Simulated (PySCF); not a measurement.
(E)-2-chloro-1-fluoroprop-1-ene (C3H4ClF), SMILES C(/F)=C(\Cl)C. Heavy atoms are numbered as in [CH3:1]/[C:2]([Cl:3])=[CH:4]\[F:5]. Hydrogens are named by the atom that carries them.

The structure is a stationary point at PBE0-D3(BJ)/def2-SVP.

Method: PySCF with PBE0/def2-TZVP.

ESP charges are fitted to the potential on shells at 1.4 to 2.0 van der Waals radii. Atomic charges (e), one atom of each kind:

| atom | meta-Löwdin | ESP fit | IAO | Löwdin |
|---|---|---|---|---|
| C1 (CH3) | [?] | -0.39 | -0.44 | -0.30 |
| C2 | -0.02 | 0.10 | -0.05 | -0.51 |
| Cl3 | -0.05 | -0.12 | -0.03 | 0.39 |
| C4 (CH) | 0.14 | -0.09 | 0.12 | -0.31 |
| F5 | [?] | -0.10 | -0.27 | 0.18 |
| H on C1 | 0.14 | 0.14 | 0.16 | 0.14 |
| H on C4 | [?] | 0.16 | 0.17 | 0.13 |

### Question
Fill in the missing entries. (An estimate is asked for; the answer gives what the named calculation found.)

### Answer

- C1 (CH3), meta-Löwdin: -0.35
- F5, meta-Löwdin: -0.26
- H on C4, meta-Löwdin: 0.14

Computed Mayer and Wiberg (Löwdin basis) orders of the bonds:
```csv
bond,Mayer,Wiberg
C1–C2,0.97,1.31
C2–Cl3,1.04,1.64
C2–C4,1.84,2.01
C4–F5,1.05,1.76
```
